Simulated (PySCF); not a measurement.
C₂H₉Al₂ClO₂.
Geometry (PBE0-D3(BJ)/def2-SVP, Å), atoms numbered from 1 in this order:
```xyz
16
C2H9Al2ClO2 angstrom
C      2.4548    0.0079   -0.8901
O      1.1933    0.0035   -0.2521
Al     0.1203    1.4141    0.3495
O     -1.0865   -0.0076    0.5138
C     -2.4957    0.0170    0.6348
Al    -0.0001   -1.3846   -0.0517
Cl    -0.6434   -2.0538   -1.9602
H      2.4500   -0.6994   -1.7334
H      2.6733    1.0108   -1.2865
H      3.2477   -0.2761   -0.1811
H     -0.3057    2.3926   -0.8287
H      0.6112    1.9544    1.7601
H     -2.9467   -0.6792   -0.0889
H     -2.7991   -0.2686    1.6537
H     -2.8748    1.0274    0.4195
H      0.3788   -2.4698    1.0251
```

The calculation used TDDFT CAM-B3LYP/def2-SVPD, vertical, gas phase, core orbitals frozen in the response (PySCF 2.14.0, density-fitted response routines).

```
state  λ (nm)  E (eV)       f     main configurations (H = HOMO, L = LUMO)
   S1   193.3    6.41  0.0001                        H→L (86%), H→L+4 (9%)
   S2   166.0    7.47  0.0086                   H-1→L (66%), H-1→L+4 (17%)
   S3   163.9    7.57   0.050        H→L+3 (41%), H→L+2 (19%), H→L+1 (15%)
   S4   160.6    7.72   0.041                     H→L+1 (52%), H→L+2 (33%)
   S5   157.3    7.88   0.032                     H-4→L (48%), H-2→L (13%)
   S6   155.8    7.96  0.0053                     H-3→L (48%), H→L+4 (16%)
   S7   154.8    8.01   0.083  H-1→L+1 (35%), H-1→L+3 (19%), H-1→L+2 (13%)
   S8   150.4    8.24  0.0013    H-2→L+1 (25%), H-5→L (23%), H-2→L+2 (13%)
   S9   150.1    8.26  0.0015                   H-2→L (48%), H-2→L+4 (12%)
  S10   148.6    8.34   0.198      H-5→L (37%), H-2→L+1 (13%), H→L+4 (10%)
```

Triplets (Tamm–Dancoff): T1 5.97 eV, H→L (78%), H→L+4 (11%); T2 6.98 eV, H-1→L (44%), H-1→L+4 (21%), H-3→L (10%); T3 7.02 eV, H→L+3 (47%), H→L+2 (18%), H→L+8 (10%); T4 7.50 eV, H-5→L (22%), H→L+1 (19%), H-4→L (12%).

The lowest singlet comes at 193 nm (619 kJ/mol) in the vacuum ultraviolet; it is dark (f under 0.0005); its leading configuration is HOMO→LUMO (86%). The strongest level in the table is S10 at 8.34 eV (149 nm, f = 0.198). It is the last of those listed, so stronger ones may follow. Löwdin shares by element: HOMO hydrogen 50% or more, aluminium 32% or more, oxygen 6% or more; LUMO aluminium 33%, carbon 16% (atoms not listed hold the other 50%). The oscillator strengths of these states sum to 0.420; summed over the whole spectrum of an exact calculation they would give the number of electrons, 80 (Thomas–Reiche–Kuhn). Orbital energies (eV): HOMO-3 -10.54, HOMO-2 -10.36, HOMO-1 -9.94, HOMO -9.35, LUMO 0.35, LUMO+1 0.72, LUMO+2 1.23. Weighted by f, the mean energy of these states is 8.07 eV. No computed singlet lies in the visible range (380 to 750 nm); the lowest, at 193 nm, stands 3.15 eV above its violet end (3.26 eV). The vertical ionisation energy (ΔSCF) is 10.25 eV, 1.91 eV above S10. Only the lowest 10 singlets were computed, as vertical energies without vibronic structure.

Hardware: an Arm Neoverse N1 with one thread, no GPU, shared host with 64 logical CPUs at a one-minute load of 60. Cost: 11 min of wall time, 1.3 GiB resident at most.


